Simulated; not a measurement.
Results at the PBE0-D4/def2-TZVP geometry: LUMO energy (ωB97M-V/def2-TZVPP) 1.23 eV; HOMO–LUMO gap (PBE0/def2-TZVPP) 6.69 eV; HOMO energy (PBE0/def2-TZVPP) -7.04 eV.

Each molecule was computed in one conformer, which needn't be the lowest.

Problem. Which molecule gave them?
A. `C[C@@]12[C@H]3[C@H]4[C@H]5[C@@H]1[Hf]4532([CH3])([NH2])[F]`
B. `C[C@@]12[C@H]3[C@H]4[C@H]5[C@@H]1[Ti]45321678([CH3])([F])[C@@H]2[C@H]1[C@H]6[C@@]7(C)[C@@H]28`
C. `CC[C@]12[C@H]3[C@H]4[C@H]5[C@@H]1[Sc]4532([CH3])[OH]`
D. `C[C@@]12[C@H]3[C@H]4[C@H]5[C@@H]1[TiH]45321678([Cl])[C@@H]2[C@H]1[C@H]6[C@@]7(C)[C@@H]28`

Solution. A. The others give `C[C@@]12[C@H]3[C@H]4[C@H]5[C@@H]1[TiH]45321678([Cl])[C@@H]2[C@H]1[C@H]6[C@@]7(C)[C@@H]28`: 0.45, 4.75, -6.45; `CC[C@]12[C@H]3[C@H]4[C@H]5[C@@H]1[Sc]4532([CH3])[OH]`: 0.61, 5.30, -6.33; `C[C@@]12[C@H]3[C@H]4[C@H]5[C@@H]1[Ti]45321678([CH3])([F])[C@@H]2[C@H]1[C@H]6[C@@]7(C)[C@@H]28`: 0.86, 5.08, -6.40.

Wall-clock times of runs on species here: PBE0-D4/def2-TZVP relaxation (4 runs), 60 s to 3.2 min each. They ran on one NVIDIA H100 GPU, with 4 to 11 threads of AMD EPYC 7R13 (where recorded). Some shared hosts and GPUs; development build.
